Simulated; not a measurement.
Input:

Input:
```yaml
crystal:
  periodic: [false, false, false]
  atoms:
    - {symbol: Zn, position_ang: [-0.34635109, -0.19918104, -0.27335905]}
    - {symbol: C, position_ang: [1.09346963, 0.62883710, 0.86302549]}
    - {symbol: H, position_ang: [1.56320467, -0.22494741, 1.34319911]}
    - {symbol: H, position_ang: [0.54464400, 1.28148225, 1.53608599]}
    - {symbol: H, position_ang: [1.72186619, 1.14587364, 0.14333342]}
basis:
  gaussian:
    orbitals: def2-TZVPD
hamiltonian:
  xc: {name: B2PLYP}
total_charge: 1
magnetization: {spin_polarized: false}
correlation: {electrons: outside_noble_gas}
```

Question: Predict the final energy.

Answer: -1818.66496 Eh (B2PLYP/def2-TZVPD). The basis has 115 functions.
